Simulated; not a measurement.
C₂H₅FSn, one more setting.

```yaml
crystal:
  periodic: [false, false, false]
  atoms:
    - {symbol: F, position_ang: [-1.650173, -0.796377, 0.850025]}
    - {symbol: C, position_ang: [-0.557514, -0.054811, 0.809490]}
    - {symbol: C, position_ang: [-0.468989, 1.005082, -0.015076]}
    - {symbol: Sn, position_ang: [0.935193, -0.497367, -1.538433]}
    - {symbol: H, position_ang: [0.199356, -0.361792, 1.521337]}
    - {symbol: H, position_ang: [-1.315998, 1.306008, -0.617745]}
    - {symbol: H, position_ang: [0.357944, 1.691836, 0.109873]}
    - {symbol: H, position_ang: [0.337074, -1.976701, -0.779428]}
    - {symbol: H, position_ang: [2.251606, -0.362179, -0.357141]}
basis:
  gaussian: {orbitals: def2-mTZVP, nuclear_model: gaussian}
magnetization: {spin_polarized: true, initial_magnetization: 0}
hamiltonian: {xc: {name: BLYP}}
output: {forces: true}
```

```sh
$ dft run in.yaml --threads 4 --pin off --events-out ev --progress --plain --max-ram 10444MiB
```

It prints (some lines left out):

```
Functional definition: BLYP
1108 factors; their error is unknown
mean field evaluation 1: about -10690.6052 eV, gradient 4.7e1 eV
mean field evaluation 2: about -10652.1302 eV, gradient 8.2e1 eV
mean field evaluation 4: about -10700.0007 eV, gradient 1.5e1 eV
mean field evaluation 8: about -10701.2575 eV, gradient 2.2e-1 eV
mean field evaluation 16: about -10701.2196 eV, gradient 2.5e-3 eV
mean field -10701.21959181 eV, -393.2625664518 hartree, gradient 1.1e-5 eV, S^2 0.000000; 0 other end points of the search recorded, 0 dependent functions left out
reference -10701.21994367 eV, -393.2625793823 hartree; 24, 24 occupied and 84, 84 virtual orbitals, 1108 factors
Total energy: -10701.21994367 eV, -393.2625793823 hartree
Atom 0 at    -1.650173    -0.796377     0.850025 Å, force    -1.182251    -0.810345     0.108845 eV/Å
Atom 1 at    -0.557514    -0.054811     0.809490 Å, force     0.818470     0.309166     0.451145 eV/Å
Atom 2 at    -0.468989     1.005082    -0.015076 Å, force     0.089722     0.427199    -0.333816 eV/Å
Atom 3 at     0.935193    -0.497367    -1.538433 Å, force     0.071546     0.104852    -0.636256 eV/Å
Atom 4 at     0.199356    -0.361792     1.521337 Å, force     0.098265    -0.045636     0.131200 eV/Å
Atom 5 at    -1.315998     1.306008    -0.617745 Å, force    -0.126673     0.111780    -0.067644 eV/Å
Atom 6 at     0.357944     1.691836     0.109873 Å, force     0.045094     0.182501     0.033707 eV/Å
Atom 7 at     0.337074    -1.976701    -0.779428 Å, force    -0.079513    -0.284828     0.112768 eV/Å
Atom 8 at     2.251606    -0.362179    -0.357141 Å, force     0.265340     0.005311     0.200052 eV/Å
Dipole moment:    -0.120023     0.377133     0.171454 e Å
```

Hardware: 4 threads of an Arm Neoverse V2 on a shared host. Wall time 1.4 s, peak host memory 0.39 GiB.
